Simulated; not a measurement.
Two isomers of C2H7ClOSi: A = `CO[SiH2]CCl`, B = `CCO[SiH2]Cl`.

Gas-phase electronic energies from the program, PBE0-D4/def2-TZVP geometries. CCSD(T)/CBS adds triple-zeta CCSD(T) − MP2 to the extrapolated MP2 energy (def2 sets, frozen cores). Functionals use def2-TZVPP. B3LYP here is the variant with VWN-RPA as its local correlation; programs differ in this. Each species was taken in one conformer, which may not be the lowest.

A:

```xyz
12

C    -1.4383    0.6348   -1.1437
O    -0.3852    1.1595   -0.3647
Si    0.2874    0.4346    0.9356
C     1.5054   -0.9153    0.4558
Cl    0.6480   -2.2424   -0.3836
H    -1.9578    1.4680   -1.6205
H    -1.0532   -0.0343   -1.9175
H    -2.1562    0.0786   -0.5307
H     1.0384    1.4877    1.6639
H    -0.7603   -0.1812    1.7940
H     1.9947   -1.3437    1.3328
H     2.2770   -0.5463   -0.2213
```

B:

Z-matrix (Å, degrees):
```
C
C 1 1.507
H 1 1.091 2 110.5
H 1 1.092 2 110.7 3 120.1
H 1 1.093 2 110.2 3 -119.9
O 2 1.421 1 109.2 3 -59.5
H 2 1.098 1 110.5 3 179.7
H 2 1.096 1 110.6 3 60.7
Si 6 1.625 2 124.4 1 -170.1
Cl 9 2.058 6 111.1 2 -63.1
H 9 1.475 6 106.9 2 178.6
H 9 1.483 6 111.3 2 54.7
```

Which is lower in electronic energy at CCSD(T)/CBS, and by how much? (Estimate.)

The program gave: B, by 153.6 kJ/mol.

Give E(B) − E(A) in kJ/mol with PBE0-D4, B2PLYP, BLYP-D4, CCSD(T)/def2-SVP, B3LYP, B3LYP-D4, LDA (SPW92). (Best estimate.)

The calculation gave: PBE0-D4 -151.6, B2PLYP -154.5, BLYP-D4 -144.5, CCSD(T)/def2-SVP -160.7, B3LYP -152.3, B3LYP-D4 -149.3, LDA (SPW92) -151.5. None reverses the order clearly.

Does the order hold for the free energy at 298.15 K (harmonic terms from PBE0-D4)? (Best estimate.)

The calculation gave: Yes: G(B) − G(A) = -148.7 kJ/mol, for one conformer each. Modes under 60 cm⁻¹, often nearly free rotors, make the harmonic entropy too high.

Largest T1 diagnostic: 0.010.

From BLYP to BHLYP (50 % exact exchange), in def2-TZVPP and without D4, E(B) − E(A) moves by −9.7 kJ/mol. In def2-TZVPP, CCSD(T) changes the Hartree–Fock value by +9.1 kJ/mol (the triples alone add +1.7 kJ/mol) and MP2 changes it by +4.2 kJ/mol.

Wall-clock times of runs on species here (12 atoms): BLYP-D4/def2-TZVPP single point (2 runs), 2 to 3.8 s each; PBE0-D4/def2-TZVPP single point (2 runs), 3.3 to 6 s each; B3LYP-D4/def2-TZVPP single point (2 runs), 5.5 to 9.5 s each; PBE0-D4/def2-TZVP relaxation (2 runs), 41 to 99 s each; PBE0-D4/def2-TZVP vibrational analysis (2 runs), 2.7 to 5.1 min each; CCSD(T)/def2-TZVPP single point (2 runs), 3.3 to 6.1 min each. They ran on 4 threads of Arm Neoverse N1 or Arm Neoverse V2. The hosts were shared with other jobs. The program was a development build.
